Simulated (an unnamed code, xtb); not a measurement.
## A geometry optimisation of CH6BFN with r2SCAN-D4/def2-SVP

The starting geometry of this gas-phase doublet has its atoms placed at random.

```xyz
10

C    -1.1900   -0.8767    1.6498
B    -1.2162    0.7950    0.5112
F    -0.3492   -0.9816    0.1885
N    -0.7614    0.8628   -1.2522
H    -0.9141    1.7131   -0.3411
H    -0.8945   -0.7994   -0.5657
H    -1.2176    0.4273   -2.1164
H    -1.5454   -0.0122    2.0444
H    -0.0262    0.0861   -1.8922
H     0.1492   -1.3928    1.5636
```

Question: Guess where an optimisation with r2SCAN-D4/def2-SVP ends from this start.

Answer: It loosens into CH5BN + FH, which stay close as a complex. Distances that change by over a tenth: N4–H9 (1.25 → 1.02 Å). Contacts that open: N4–H5 (1.26 → 2.25 Å). Contacts that close: C1–B2 (2.02 → 1.53 Å), C1–H10 (1.44 → 1.10 Å), B2–N4 (1.82 → 1.42 Å).

The energy falls by 16.52 eV over 29 steps:

```json
{"step": "1", "E − E(last) (eV)": "16.515"}
{"step": "4", "E − E(last) (eV)": "8.297"}
{"step": "7", "E − E(last) (eV)": "2.269"}
{"step": "10", "E − E(last) (eV)": "0.437"}
{"step": "13", "E − E(last) (eV)": "0.086"}
{"step": "17", "E − E(last) (eV)": "0.048"}
{"step": "20", "E − E(last) (eV)": "0.043"}
{"step": "23", "E − E(last) (eV)": "0.012"}
{"step": "26", "E − E(last) (eV)": "0.001"}
{"step": "29", "E − E(last) (eV)": "0.000"}
```

Final geometry (Å):

```xyz
10

C    -0.6242    0.1567    1.5437
B    -1.1993    0.5205    0.1678
F    -1.5083   -2.0751   -1.0962
N    -0.3785    0.4484   -0.9933
H    -2.3432    0.8720    0.0071
H    -1.0564   -1.2516   -1.1701
H    -0.6725    0.8344   -1.8848
H    -1.2202    0.1943    2.4611
H     0.6250    0.2950   -0.9388
H     0.4123   -0.1730    1.6936
```

From the same start GFN2-xTB reaches the same bonding as this run.

From so rough a start the end depends on the optimiser's path, so another program may land elsewhere. The end wasn't checked by frequencies. Open shells are spin-unrestricted. Run with the unnamed code, 110 s on 2 threads of Arm Neoverse V2 (shared host).
